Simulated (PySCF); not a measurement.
Geometries of 2 isomers of C4H6F2O2, from PBE0-D3(BJ)/def2-SVP geometry optimisation, gas phase (PySCF 2.14.0). One conformer each, no zero-point energy, no frequencies.

Problem. Which is lower in electronic energy at this level?
A.
```xyz
14
angstrom
C     -1.110    0.818    0.715
C     -0.389   -0.239   -0.065
O      0.872   -0.572    0.437
C      1.891    0.253    0.076
F      3.026   -0.413    0.272
F      1.922    1.352    0.867
C     -1.045   -1.296   -0.825
O     -0.452   -0.166   -1.457
H     -0.565    1.770    0.654
H     -1.171    0.527    1.773
H     -2.123    0.961    0.316
H      1.815    0.582   -0.974
H     -2.140   -1.341   -0.873
H     -0.511   -2.243   -0.960
```
B.
```xyz
14
angstrom
F     -0.322   -1.574    1.240
C      0.252   -1.283    0.027
C      1.181   -0.090    0.180
C      0.399    1.208    0.286
F     -0.152    1.308    1.539
O     -0.593    1.272   -0.674
C     -1.433    0.151   -0.668
O     -0.729   -1.034   -0.913
H      0.789   -2.183   -0.312
H      1.813   -0.034   -0.718
H      1.830   -0.219    1.057
H      1.039    2.091    0.132
H     -2.144    0.278   -1.493
H     -1.963    0.082    0.297
```

Solution. B. That is `F[C@@H]1C[C@H](F)OCO1`, 18.1 kcal/mol below the other.

```json
{"SMILES": "F[C@@H]1C[C@H](F)OCO1", "atoms numbered as above": "[F:1][C@@H:2]1[CH2:3][C@H:4]([F:5])[O:6][CH2:7][O:8]1", "E (Eh)": "-505.26541", "relative (kcal/mol)": "0.0", "relative (kJ/mol)": "0.0", "dipole (D)": "1.98"}
{"SMILES": "C[C@@]1(OC(F)F)CO1", "atoms numbered as above": "[CH3:1][C@@:2]1([O:3][CH:4]([F:5])[F:6])[CH2:7][O:8]1", "E (Eh)": "-505.23657", "relative (kcal/mol)": "18.1", "relative (kJ/mol)": "75.7", "dipole (D)": "2.54"}
```

As drawn, the higher has a three-membered ring and two fluorines on one carbon, which the lower lacks.

Of two timed runs behind this (PBE0-D3(BJ)/def2-SVP geometry optimisation; inputs of 14 atoms), the shorter needed 47 s of wall time and the longer 77 s, on one thread of Arm Neoverse V2 (where recorded). Some hosts were shared with other jobs, which can slow a run.
